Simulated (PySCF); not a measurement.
BaCl2, charge +2, singlet, geometry from GFN2-xTB of the parent state (such geometries of metal compounds can be far from the true shape) (a state made from the parent by changing its charge) (core potentials on Ba); SVWN5/def2-SVP run with PySCF.

The PySCF input:
```python
from pyscf import gto, scf, dft

mol = gto.M(
    atom='''
Ba    0.44228430    0.52411127    0.57675849
Cl    0.23375230   -0.64466575   -1.88645350
Cl   -1.69068882   -1.08181843   -0.01345681
''',
    basis='def2-svp',
    ecp={'Ba': 'def2-svp'},
    charge=2,
    verbose=4,
)

mf = dft.RKS(mol)
mf.xc = 'lda,vwn'
mf.kernel()
mf.analyze()
```

It wrote (shortened):

```
PySCF version 2.14.0

[INPUT] verbose = 4
[INPUT] num. atoms = 3
[INPUT] num. electrons = 42
[INPUT] charge = 2
[INPUT] spin (= nelec alpha-beta = 2S) = 0
[INPUT] symmetry False subgroup None
[INPUT] Mole.unit = angstrom
[INPUT] Symbol           X                Y                Z      unit          X                Y                Z       unit  Magmom
[INPUT]  1 Ba     0.442284300000   0.524111270000   0.576758490000 AA    0.835796196195   0.990426759098   1.089915586118 Bohr   0.0
[INPUT]  2 Cl     0.233752300000  -0.644665750000  -1.886453500000 AA    0.441727827987  -1.218241709387  -3.564880461727 Bohr   0.0
[INPUT]  3 Cl    -1.690688820000  -1.081818430000  -0.013456810000 AA   -3.194938831664  -2.044340549207  -0.025429685410 Bohr   0.0

nuclear repulsion = 122.007599900894
number of shells = 25
number of NR pGTOs = 121
number of NR cGTOs = 59
basis = def2-svp
ecp = {'Ba': 'def2-svp'}

******** <class 'pyscf.dft.rks.RKS'> ********
method = RKS
initial guess = minao
damping factor = 0
level_shift factor = 0
DIIS = <class 'pyscf.scf.diis.CDIIS'>
diis_start_cycle = 1
diis_space = 8
diis_damp = 0
SCF conv_tol = 1e-09
SCF conv_tol_grad = None
SCF max_cycles = 50
direct_scf = True
direct_scf_tol = 1e-13
XC library pyscf.dft.libxc version 7.1.2
    S. Lehtola, C. Steigemann, M. J. T. Oliveira, and M. A. L. Marques,  SoftwareX 7, 1–5 (2018)
XC functionals = lda,vwn
    P. A. M. Dirac,  Math. Proc. Cambridge Philos. Soc. 26, 376 (1930)
    F. Bloch,  Z. Phys. 57, 545 (1929)
    S. H. Vosko, L. Wilk, and M. Nusair,  Can. J. Phys. 58, 1200 (1980)
radial grids:
    Treutler-Ahlrichs [JCP 102, 346 (1995); DOI:10.1063/1.469408] (M4) radial grids

becke partition: Becke, JCP 88, 2547 (1988); DOI:10.1063/1.454033
pruning grids: <function nwchem_prune>
grids dens level: 3
symmetrized grids: False
atomic radii adjust function: <function treutler_atomic_radii_adjust>
small_rho_cutoff = 0
Set gradient conv threshold to 3.16228e-05
Initial guess from minao.
tot grids = 61688
init E= -932.658146228135
  HOMO = -0.457661722837518  LUMO = -0.415967719512423  gap/eV = 1.13455
cycle= 1 E= -941.80798793945  delta_E= -9.15  |g|= 0.316  |ddm|= 2.62
  HOMO = -0.735134973292992  LUMO = -0.733255187973162  gap/eV = 0.05115
cycle= 2 E= -941.808924566667  delta_E= -0.000937  |g|= 0.308  |ddm|= 1.05
  HOMO = -0.689768805116816  LUMO = -0.68273169951759  gap/eV = 0.19149
cycle= 3 E= -941.842551193208  delta_E= -0.0336  |g|= 0.0418  |ddm|= 0.821
  HOMO = -0.68848996670136  LUMO = -0.680832525222877  gap/eV = 0.20837
cycle= 4 E= -941.843481208982  delta_E= -0.00093  |g|= 0.0325  |ddm|= 0.404
  HOMO = -0.689251388295549  LUMO = -0.681694384133683  gap/eV = 0.20564
cycle= 5 E= -941.844261522325  delta_E= -0.00078  |g|= 0.0166  |ddm|= 0.155
  HOMO = -0.689419378124139  LUMO = -0.681938171875079  gap/eV = 0.20357
cycle= 6 E= -941.844295449546  delta_E= -3.39e-05  |g|= 0.0138  |ddm|= 0.0344
  HOMO = -0.689642701217744  LUMO = -0.682303531330831  gap/eV = 0.19971
cycle= 7 E= -941.844368395581  delta_E= -7.29e-05  |g|= 0.00132  |ddm|= 0.0169
  HOMO = -0.689546730552126  LUMO = -0.682267976257847  gap/eV = 0.19806
cycle= 8 E= -941.844368998735  delta_E= -6.03e-07  |g|= 0.000389  |ddm|= 0.00633
  HOMO = -0.689560992754852  LUMO = -0.682289029431455  gap/eV = 0.19788
cycle= 9 E= -941.84436780101  delta_E= 1.2e-06  |g|= 0.000865  |ddm|= 0.0128
  HOMO = -0.689572374080354  LUMO = -0.682304355237073  gap/eV = 0.19777
cycle= 10 E= -941.844369260954  delta_E= -1.46e-06  |g|= 5.3e-05  |ddm|= 0.00926
  HOMO = -0.689568125474656  LUMO = -0.682300383162272  gap/eV = 0.19777
cycle= 11 E= -941.844369264026  delta_E= -3.07e-09  |g|= 3.87e-06  |ddm|= 0.000352
  HOMO = -0.689567978807304  LUMO = -0.682300100259947  gap/eV = 0.19777
cycle= 12 E= -941.844369264033  delta_E= -6.14e-12  |g|= 2.1e-06  |ddm|= 2.06e-05
  HOMO = -0.689568081983162  LUMO = -0.68230018339837  gap/eV = 0.19777
Extra cycle  E= -941.844369264025  delta_E= 7.73e-12  |g|= 5.23e-06  |ddm|= 1.98e-05
converged SCF energy = -941.844369264025
**** SCF Summaries ****
Total Energy =                        -941.844369264024863
Nuclear Repulsion Energy =             122.007599900894320
One-electron Energy =                -1536.657789614159583
Two-electron Energy =                  472.805820449240457
Two-electron Coulomb Energy =          529.368380807806147
DFT Exchange-Correlation Energy =      -56.562560358565683
HOMO-LUMO gap [eV] =                     0.197769593945006
**** MO energy ****
MO #1   energy= -100.743412780414  occ= 2
MO #2   energy= -100.743399009596  occ= 2
MO #3   energy= -9.60009114869344  occ= 2
MO #4   energy= -9.60007019023512  occ= 2
MO #5   energy= -7.47289462281065  occ= 2
MO #6   energy= -7.47285427025566  occ= 2
MO #7   energy= -7.45439115671001  occ= 2
MO #8   energy= -7.45437244165569  occ= 2
MO #9   energy= -7.4526973474489   occ= 2
MO #10  energy= -7.45268054672581  occ= 2
MO #11  energy= -1.6542628253206   occ= 2
MO #12  energy= -1.19662424580947  occ= 2
MO #13  energy= -1.15562897543142  occ= 2
MO #14  energy= -1.09113040865732  occ= 2
MO #15  energy= -1.08297645588551  occ= 2
MO #16  energy= -1.07995354826652  occ= 2
MO #17  energy= -0.783438208162189 occ= 2
MO #18  energy= -0.716935826511419 occ= 2
MO #19  energy= -0.716252600765375 occ= 2
MO #20  energy= -0.711236148873503 occ= 2
MO #21  energy= -0.689568081983162 occ= 2
MO #22  energy= -0.68230018339837  occ= 0
MO #23  energy= -0.427850699686077 occ= 0
MO #24  energy= -0.421444193720958 occ= 0
MO #25  energy= -0.421252946214208 occ= 0
MO #26  energy= -0.420980199443372 occ= 0
MO #27  energy= -0.380551500676375 occ= 0
MO #28  energy= -0.367491478322524 occ= 0
MO #29  energy= -0.277850784485497 occ= 0

WARN: System has nonzero charge 2; the dipole moment is origin-dependent.
Location of origin: [0. 0. 0.]

Dipole moment(X, Y, Z, Debye):  2.05413,  2.43414,  2.67855
```
